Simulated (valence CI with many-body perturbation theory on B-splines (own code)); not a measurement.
E1 transitions of Ds103+

Method: configuration interaction combined with many-body perturbation theory (CI+MBPT): five valence electrons over a frozen Dirac-Fock core [He], a basis of 11 s, 11 p, 10 d, 8 f, 5 g, 2 h functions for each j, with the one-electron correlation potential Σ1, the two-electron term Σ2, the three-electron term Σ3, Breit, model QED; selected CI, second order for the rest, scaled by the run's own slope (own B-spline code, finite nucleus).

The last digits are not significant, and no measured levels were compared; by estimate large intervals hold to a few tenths of a per cent, small ones and those within an open d or f shell to about a per cent. Among the levels kept, up to 5000 cm⁻¹ of a level comes from second order outside the variational space, and about a tenth of that is noise between levels of different J, which matters for small intervals.

Lines 151 to 200 of 600 in falling wavelength, among levels below 35933 eV, chosen from the strongest by gf and those to the six lowest levels. Wavelengths and rates use the calculated energies. Electric multipoles are in the length gauge, E1 and E2 with the static RPA response of the core. Weak lines are less certain than strong ones. Lines between different terms over intervals too small for the method are left out, as are lines whose strength nearly cancels. The highest levels of a list are the least certain.

Levels are named by their leading jj configuration (3d3/2^4 stands for four electrons in 3d with j = 3/2), which in mixed levels can hold well under half, so a name can repeat and another be missing. Letters in brackets count levels of one name in rising energy.

| λ vac (nm) | Upper | Lower | A (s⁻¹) | S (a.u.) with core polarisation | S without |
| --- | --- | --- | --- | --- | --- |
| 0.9775 | (2s^2 2p1/2^2 7s) J=1/2 | (2s^2 2p1/2^2 6p1/2) J=1/2 | 7.08e+12 | 6.53e-03 | 6.53e-03 |
| 0.9685 | (2s^2 2p1/2^2 4d3/2) J=3/2 | (2s^2 2p1/2^2 4p1/2) J=1/2 | 2.48e+13 | 4.45e-02 | 4.45e-02 |
| 0.9534 | (2s^2 2p1/2^2 7p1/2) J=1/2 | (2s^2 2p1/2^2 6s) J=1/2 | 1.48e+13 | 1.27e-02 | 1.27e-02 |
| 0.9516 | (2s^2 2p1/2^2 4p3/2) J=3/2 | (2s^2 2p1/2^2 4s) J=1/2 | 2.74e+13 | 4.65e-02 | 4.65e-02 |
| 0.9417 | (2s 2p1/2^2 2p3/2 3s) J=3/2 [b] | (2s^2 2p1/2^2 4s) J=1/2 | 9.23e+11 | 1.52e-03 | 1.52e-03 |
| 0.8034 | (2s^2 2p1/2^2 6p1/2) J=1/2 | (2s^2 2p1/2^2 5d3/2) J=3/2 | 4.10e+13 | 2.10e-02 | 2.10e-02 |
| 0.8009 | (2s^2 2p1/2^2 6s) J=1/2 | (2s^2 2p1/2^2 5p3/2) J=3/2 | 6.36e+13 | 3.22e-02 | 3.22e-02 |
| 0.7474 | (2s^2 2p1/2^2 6d5/2) J=5/2 | (2s 2p1/2^2 2p3/2 3d5/2) J=7/2 [b] | 2.02e+11 | 2.50e-04 | 2.50e-04 |
| 0.7204 | (2s^2 2p1/2^2 6g9/2) J=9/2 | (2s 2p1/2^2 2p3/2 3d5/2) J=7/2 [b] | 2.75e+12 | 5.07e-03 | 5.07e-03 |
| 0.7064 | (2s^2 2p1/2^2 6p3/2) J=3/2 | (2s^2 2p1/2^2 5d5/2) J=5/2 | 1.75e+13 | 1.22e-02 | 1.22e-02 |
| 0.7054 | (2s^2 2p1/2^2 6d3/2) J=3/2 | (2s^2 2p1/2^2 5f5/2) J=5/2 | 8.23e+12 | 5.70e-03 | 5.70e-03 |
| 0.6969 | (2s^2 2p1/2^2 6d5/2) J=5/2 | (2s^2 2p1/2^2 5f7/2) J=7/2 | 5.72e+12 | 5.73e-03 | 5.73e-03 |
| 0.6957 | (2s^2 2p1/2^2 6f5/2) J=5/2 | (2s^2 2p1/2^2 5g7/2) J=7/2 | 1.85e+12 | 1.84e-03 | 1.84e-03 |
| 0.6957 | (2s^2 2p1/2^2 6f7/2) J=7/2 | (2s^2 2p1/2^2 5g9/2) J=9/2 | 1.59e+12 | 2.11e-03 | 2.11e-03 |
| 0.6876 | (2s^2 2p1/2^2 6h9/2) J=9/2 | (2s^2 2p1/2^2 5g9/2) J=9/2 | 4.20e+12 | 6.74e-03 | 6.74e-03 |
| 0.6826 | (2s^2 2p1/2^2 6h11/2) J=11/2 | (2s^2 2p1/2^2 5g9/2) J=9/2 | 1.92e+14 | 3.62e-01 | 3.62e-01 |
| 0.6809 | (2s^2 2p1/2^2 6g7/2) J=7/2 | (2s^2 2p1/2^2 5f7/2) J=7/2 | 4.47e+12 | 5.57e-03 | 5.57e-03 |
| 0.6752 | (2s^2 2p1/2^2 6d5/2) J=5/2 | (2s^2 2p1/2^2 5f5/2) J=5/2 | 2.40e+11 | 2.19e-04 | 2.19e-04 |
| 0.6745 | (2s^2 2p1/2^2 6h9/2) J=9/2 | (2s^2 2p1/2^2 5g7/2) J=7/2 | 1.91e+14 | 2.90e-01 | 2.90e-01 |
| 0.6733 | (2s^2 2p1/2^2 6g9/2) J=9/2 | (2s^2 2p1/2^2 5f7/2) J=7/2 | 1.25e+14 | 1.88e-01 | 1.88e-01 |
| 0.6687 | (2s^2 2p1/2^2 6f5/2) J=5/2 | (2s^2 2p1/2^2 5d5/2) J=5/2 | 5.85e+12 | 5.18e-03 | 5.18e-03 |
| 0.6659 | (2s^2 2p1/2^2 6g9/2) J=9/2 | (2s 2p1/2^2 2p3/2 3d5/2) J=7/2 [a] | 2.25e+12 | 3.28e-03 | 3.28e-03 |
| 0.6601 | (2s^2 2p1/2^2 6g7/2) J=7/2 | (2s^2 2p1/2^2 5f5/2) J=5/2 | 1.26e+14 | 1.44e-01 | 1.44e-01 |
| 0.6563 | (2s^2 2p1/2^2 6f7/2) J=7/2 | (2s^2 2p1/2^2 5d5/2) J=5/2 | 8.31e+13 | 9.28e-02 | 9.28e-02 |
| 0.6555 | (2s^2 2p1/2^2 6p3/2) J=3/2 | (2s^2 2p1/2^2 5d3/2) J=3/2 | 1.35e+12 | 7.51e-04 | 7.51e-04 |
| 0.6424 | (2s^2 2p1/2^2 6d3/2) J=3/2 | (2s^2 2p1/2^2 5p3/2) J=3/2 | 9.55e+12 | 5.00e-03 | 5.00e-03 |
| 0.6230 | (2s^2 2p1/2^2 6f5/2) J=5/2 | (2s^2 2p1/2^2 5d3/2) J=3/2 | 7.56e+13 | 5.41e-02 | 5.41e-02 |
| 0.6172 | (2s^2 2p1/2^2 6d5/2) J=5/2 | (2s^2 2p1/2^2 5p3/2) J=3/2 | 4.56e+13 | 3.17e-02 | 3.17e-02 |
| 0.5737 | (2s^2 2p1/2^2 6s) J=1/2 | (2s^2 2p1/2^2 5p1/2) J=1/2 | 1.55e+13 | 2.90e-03 | 2.90e-03 |
| 0.5593 | (2s^2 2p1/2^2 6p1/2) J=1/2 | (2s^2 2p1/2^2 5s) J=1/2 | 3.87e+13 | 6.68e-03 | 6.68e-03 |
| 0.5396 | (2s^2 2p1/2^2 6g7/2) J=7/2 | (2s 2p1/2^2 2p3/2 3d3/2) J=5/2 [b] | 2.76e+11 | 1.71e-04 | 1.71e-04 |
| 0.4875 | (2s^2 2p1/2^2 6d3/2) J=3/2 | (2s^2 2p1/2^2 5p1/2) J=1/2 | 1.30e+13 | 2.98e-03 | 2.98e-03 |
| 0.4834 | (2s^2 2p1/2^2 6p3/2) J=3/2 | (2s^2 2p1/2^2 5s) J=1/2 | 3.63e+12 | 8.08e-04 | 8.08e-04 |
| 0.4792 | (2s^2 2p1/2 2p3/2 3d3/2) J=5/2 [b] | (2s 2p1/2^2 2p3/2 3s) J=3/2 [b] | 6.05e+11 | 1.97e-04 | 1.97e-04 |
| 0.4391 | (2s^2 2p1/2^2 7p1/2) J=1/2 | (2s^2 2p1/2^2 5d3/2) J=3/2 | 2.03e+13 | 1.69e-03 | 1.69e-03 |
| 0.4371 | (2s^2 2p1/2^2 7s) J=1/2 | (2s^2 2p1/2^2 5p3/2) J=3/2 | 3.25e+13 | 2.68e-03 | 2.68e-03 |
| 0.4304 | (2s^2 2p1/2^2 5p1/2) J=1/2 | (2s^2 2p1/2^2 4d3/2) J=3/2 | 8.88e+13 | 6.99e-03 | 6.99e-03 |
| 0.4304 | (2s^2 2p1/2^2 5s) J=1/2 | (2s 2p1/2^2 2p3/2 3s) J=3/2 [b] | 4.85e+12 | 3.82e-04 | 3.82e-04 |
| 0.4283 | (2s^2 2p1/2^2 5s) J=1/2 | (2s^2 2p1/2^2 4p3/2) J=3/2 | 1.55e+14 | 1.20e-02 | 1.20e-02 |
| 0.4177 | (2s 2p1/2^2 2p3/2 3p3/2) J=3/2 [a] | (2s 2p1/2^2 2p3/2 3s) J=3/2 [b] | 2.13e+12 | 3.07e-04 | 3.07e-04 |
| 0.4157 | (2s 2p1/2^2 2p3/2 3p3/2) J=3/2 [a] | (2s^2 2p1/2^2 4p3/2) J=3/2 | 1.45e+12 | 2.05e-04 | 2.05e-04 |
| 0.4141 | (2s 2p1/2^2 2p3/2 3p3/2) J=3/2 [a] | (2s 2p1/2^2 2p3/2 3s) J=1/2 | 1.29e+12 | 1.81e-04 | 1.81e-04 |
| 0.4134 | (2s 2p1/2^2 2p3/2 3p3/2) J=5/2 [a] | (2s 2p1/2^2 2p3/2 3s) J=3/2 [b] | 7.17e+12 | 1.50e-03 | 1.50e-03 |
| 0.4116 | (2s 2p1/2^2 2p3/2 3p3/2) J=1/2 [a] | (2s 2p1/2^2 2p3/2 3s) J=3/2 [b] | 1.35e+13 | 9.31e-04 | 9.31e-04 |
| 0.4103 | (2s^2 2p1/2 2p3/2 3d3/2) J=3/2 [a] | (2s^2 2p1/2 2p3/2 3p1/2) J=3/2 [b] | 7.46e+12 | 1.02e-03 | 1.02e-03 |
| 0.4093 | (2s^2 2p1/2^2 5s) J=1/2 | (2s 2p1/2^2 2p3/2 3s) J=3/2 [a] | 3.67e+12 | 2.48e-04 | 2.48e-04 |
| 0.4081 | (2s 2p1/2^2 2p3/2 3p3/2) J=1/2 [a] | (2s 2p1/2^2 2p3/2 3s) J=1/2 | 9.30e+12 | 6.24e-04 | 6.24e-04 |
| 0.4080 | (2s^2 2p1/2 2p3/2 3d3/2) J=1/2 [a] | (2s^2 2p1/2 2p3/2 3p1/2) J=3/2 [b] | 3.97e+12 | 2.66e-04 | 2.66e-04 |
| 0.4065 | (2s^2 2p1/2 2p3/2 3d3/2) J=5/2 [b] | (2s^2 2p1/2 2p3/2 3p1/2) J=3/2 [b] | 4.88e+13 | 9.71e-03 | 9.71e-03 |
| 0.4057 | (2s^2 2p1/2 2p3/2 3d3/2) J=3/2 [b] | (2s^2 2p1/2 2p3/2 3p1/2) J=3/2 [b] | 4.45e+13 | 5.87e-03 | 5.87e-03 |

The run behind this took 87 s (wall time) on one thread of Arm Neoverse V1. The host was shared, so the time is rough.
